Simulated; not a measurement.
Reactions of C$_{3}$H$_{10}$B$_{2}$ (`BCC(B)C`).

Gas-phase electronic energies from the program, PBE0-D4/def2-TZVP geometries. CBS: MP2 limit from def2 TZ/QZ plus the TZ coupled-cluster correction, frozen cores. This one scheme is used for every species. Triplets are unrestricted, without spin–orbit coupling. For Ge outer-core shells are correlated without core-valence functions, which leaves a few kJ/mol of doubt a bond. Scalar relativity is left out up to krypton. One conformer a species, not always the lowest.

Problem. Order these by ΔE at CCSD(T)/CBS, lowest first. (Best estimate.)
A. `BCC(B)C` + `CC(C)CS` → `CCC(C)CS` + `BCCB`
B. `BCC(B)C` → `BCBCC`
C. `BCC(B)C` + `C=CCO` → `C=C(C)CO` + `BCCB`
D. `BCC(B)C` + `C=C[NH][GeH3]` → `B[N]([GeH3])C=C` + `BC(C)C`
E. `BCC(B)C` + H₂ → `BCCB` + CH₄
F. `BCC(B)C` → `BCCB` + `[CH2]` (triplet)
G. `BCC(B)C` + `CO[SiH](O)F` → `B[Si](O)(F)OC` + `BC(C)C`
H. `BCC(B)C` + NH₃ → `BCC(C)N` + BH₃

Solution. D (-30.9 kcal/mol), E (-15.3 kcal/mol), B (-12.5 kcal/mol), C (-2.6 kcal/mol), A (+1.3 kcal/mol), G (+12.2 kcal/mol), H (+20.4 kcal/mol), F (+105.0 kcal/mol).

Largest T1 diagnostic: 0.013, for `B[N]([GeH3])C=C`.

Wall times of runs on species here: PBE0-D4/def2-TZVP vibrational analysis (10 runs), 0.15 s to 5.3 min each. They ran on 2 to 4 threads of AMD EPYC 7R13 or Arm Neoverse V1 (where recorded). Some shared hosts; development build.
